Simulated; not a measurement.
All-electron atom: Ac3+ in [Rn].

All-electron calculation, scalar-relativistic Kohn-Sham, r2SCAN, spin-unpolarised, spherical densities, finite nucleus; meta-GGA in the generalised Kohn-Sham scheme; Fermi nuclear charge, rms radius 5.6697 fm. Program: a radial shooting solver on a logarithmic mesh with Libxc functionals.

Energy parts (eV):
| part | energy |
|---|---|
| total | -699150.38 |
| kinetic | 810780.47 |
| electron-nucleus | -1758080.92 |
| Hartree | 260249.52 |
| exchange-correlation | -12099.44 |

Orbitals (lengths in bohr, moments of r in powers of bohr):
orbital  occ.  eigenvalue (eV)      <r^2>
1s          2        -107135.7  0.0002873
2s          2        -19831.77   0.004310
2p          6        -16663.04   0.003792
3s          2        -4976.114    0.02757
3p          6        -4085.256    0.02924
3d         10        -3268.928    0.02433
4s          2        -1261.274     0.1286
4p          6        -968.7622     0.1488
4d         10        -658.6904     0.1637
4f         14        -325.6768     0.1689
5s          2        -288.6571     0.5727
5p          6        -200.5138     0.7275
5d         10        -103.4745      1.049
6s          2         -62.9969      2.852
6p          6         -41.7230      4.115

The highest occupied level is 6p at -41.723 eV. The density falls to 0.001 e/bohr^3 at r = 3.68 bohr. Summed over all electrons, <r^2> = 52.05 bohr^2, which gives a Langevin (diamagnetic) susceptibility term of -41.2 x 10^-6 cm^3/mol. For comparison, the ionisation energy in NIST's Atomic Spectra Database is 45 eV (semi-empirical). In exact Kohn-Sham theory the highest level is minus the ionisation energy, but local and semilocal functionals leave it too shallow, through self-interaction and a potential that decays too fast; potentials with the right tail come closer.

Beside tabulated values, note that scalar-relativistic runs lack spin-orbit coupling.

The calculation behind this needed 0.15 s of wall time on one thread (processor not recorded).
